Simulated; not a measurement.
Results of a calculation; reference values are marked as such.
Species: Bk49+. Configuration: [Kr] 4d10 4f2.

Code: a radial shooting solver on a logarithmic mesh with Libxc functionals. Model: Dirac Kohn-Sham, LB94 model potential, spin-unpolarised, spherical densities, finite nucleus; open shells fill j = l - 1/2 first; Fermi nuclear charge, rms radius 5.82 fm (estimated from 0.836 A^(1/3) + 0.57 fm).

Energy parts (hartree):
part                   energy
kinetic            39041.2508
electron-nucleus  -75990.4221
Hartree             6786.7964
(The LB94 potential has no energy functional, so no total or exchange-correlation energy is given.)

Orbitals (lengths in bohr, moments of r in powers of bohr; <r^-3> diverges for s and p1/2):
orbital  occ.  eigenvalue (hartree)  <r^-3>
1s1/2       2             -4940.221       -
2s1/2       2             -1011.861       -
2p1/2       2             -982.3558       -
2p3/2       4             -797.4064   43150
3s1/2       2             -322.6645       -
3p1/2       2             -308.9464       -
3p3/2       4             -265.1878   11150
3d3/2       4             -243.4482    1990
3d5/2       6             -234.8253    1483
4s1/2       2             -139.3497       -
4p1/2       2             -133.1049       -
4p3/2       4             -119.6512    3531
4d3/2       4             -109.8310   628.0
4d5/2       6             -107.2186   457.8
4f5/2       2             -95.37499   126.9
4f7/2       0             -94.56402   118.6
5s1/2       0             -77.42152       -
5p1/2       0             -74.45871       -
5p3/2       0             -68.90142    1507

The highest occupied level is 4f5/2 at -2595.3 eV. For comparison, the ionisation energy in NIST's Atomic Spectra Database is 2580 eV (theoretical). In exact Kohn-Sham theory the highest level is minus the ionisation energy, but local and semilocal functionals leave it too shallow, through self-interaction and a potential that decays too fast; potentials with the right tail come closer.

Beside tabulated values, note that spin-unpolarised runs miss the spin-polarisation part of the exchange energy of open shells.

Time and hardware: the run behind this took 0.16 s (wall time) on one thread (processor not recorded).
